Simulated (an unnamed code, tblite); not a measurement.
Forces on Hf(C5H4Me)Me3 (C₉H₁₆Hf) at its r2SCAN-D4/def2-SVP geometry. The state is a singlet with charge 0.

In the def2 sets Hf takes a core potential; there is no spin–orbit coupling. The xTB rows come from tblite. Correlated methods freeze 9 core orbitals; core or outer-core shells of Hf are correlated, in sets that lack core-valence functions. Single mean-field runs in def2-TZVP are fitted with def2-universal-jkfit.

GFN2-xTB (tblite), largest force 0.86 eV/Å:

```xyz
26
positions Å, forces eV/Å
Hf   -0.027   -0.744    0.042    0.110    0.271   -0.045
C     0.170    1.797   -0.132    0.517   -0.681   -0.077
C    -1.013    2.660    0.187   -0.265    0.404    0.080
C     1.172    1.366    0.785   -0.123   -0.163   -0.367
C     2.127    0.589    0.072   -0.428   -0.100   -0.010
C     1.720    0.528   -1.284   -0.384   -0.004    0.277
C     0.510    1.270   -1.410    0.112   -0.198    0.319
H    -1.834    2.499   -0.528    0.288    0.046    0.193
H    -0.735    3.727    0.137   -0.102   -0.299    0.011
H    -1.395    2.469    1.202    0.153    0.033   -0.305
H     1.198    1.598    1.851    0.145    0.158   -0.355
H     3.005    0.101    0.500   -0.094    0.366   -0.156
H     2.232   -0.008   -2.084   -0.007    0.375    0.155
H    -0.064    1.412   -2.326    0.319    0.180    0.194
C    -0.594   -0.945    2.189   -0.136   -0.204    0.081
H    -1.202   -0.116    2.597    0.151   -0.231   -0.114
H     0.270   -1.075    2.868   -0.237    0.017   -0.166
H    -1.209   -1.865    2.274    0.141    0.260    0.156
C     1.029   -2.640   -0.466   -0.099   -0.218    0.016
H     0.386   -3.479   -0.126    0.280    0.116   -0.140
H     2.014   -2.774    0.016   -0.266    0.029   -0.116
H     1.181   -2.777   -1.553   -0.040    0.008    0.287
C    -1.960   -0.855   -1.064   -0.174   -0.198    0.051
H    -1.860   -0.920   -2.163   -0.039    0.004    0.293
H    -2.664   -0.029   -0.851    0.186   -0.240   -0.060
H    -2.458   -1.790   -0.732   -0.008    0.271   -0.200
```

r2SCAN-D4/def2-TZVP (unnamed code), largest force 0.35 eV/Å:

```
Hf 0.078 0.097 -0.027
C 0.131 -0.120 -0.027
C -0.132 0.128 0.034
C 0.002 0.026 -0.007
C 0.023 -0.025 0.025
C 0.006 -0.018 -0.035
C 0.004 0.012 -0.003
H 0.219 0.033 0.185
H -0.073 -0.275 0.017
H 0.101 0.041 -0.266
H -0.024 -0.084 -0.335
H -0.283 0.149 -0.140
H -0.167 0.161 0.263
H 0.166 -0.050 0.299
C -0.096 -0.040 0.323
H 0.165 -0.230 -0.105
H -0.234 0.031 -0.178
H 0.148 0.224 -0.004
C 0.138 -0.293 -0.071
H 0.167 0.194 -0.088
H -0.268 0.029 -0.134
H -0.037 0.026 0.291
C -0.297 -0.026 -0.163
H -0.033 0.013 0.301
H 0.189 -0.232 -0.063
H 0.109 0.230 -0.091
```

PBE-QIDH/def2-TZVP (unnamed code), largest force 0.52 eV/Å:

```
Hf 0.272 0.436 -0.097
C 0.268 -0.344 -0.049
C -0.131 0.199 0.041
C -0.066 -0.092 -0.254
C -0.222 0.008 -0.036
C -0.174 0.031 0.152
C 0.092 -0.089 0.239
H 0.336 0.034 0.282
H -0.100 -0.446 0.016
H 0.160 0.047 -0.411
H -0.025 -0.116 -0.475
H -0.396 0.219 -0.198
H -0.232 0.235 0.367
H 0.245 -0.069 0.418
C -0.138 -0.077 0.450
H 0.235 -0.328 -0.173
H -0.335 0.042 -0.274
H 0.228 0.345 -0.006
C 0.187 -0.425 -0.103
H 0.257 0.300 -0.136
H -0.397 0.056 -0.183
H -0.067 0.052 0.426
C -0.418 -0.060 -0.219
H -0.030 0.017 0.441
H 0.285 -0.330 -0.075
H 0.165 0.354 -0.141
```

Time and hardware: 3 timed runs behind this (inputs of 26 atoms), on AMD EPYC 7R13, plus one NVIDIA H100 GPU for 2 of the runs. Among them: r2SCAN-D4/def2-TZVP single point in the unnamed code, 13 s on one NVIDIA H100 GPU, with 2 threads. Each time covers all that its run computed. The hosts and some GPUs were shared, so the times are rough. The unnamed code was a development build.
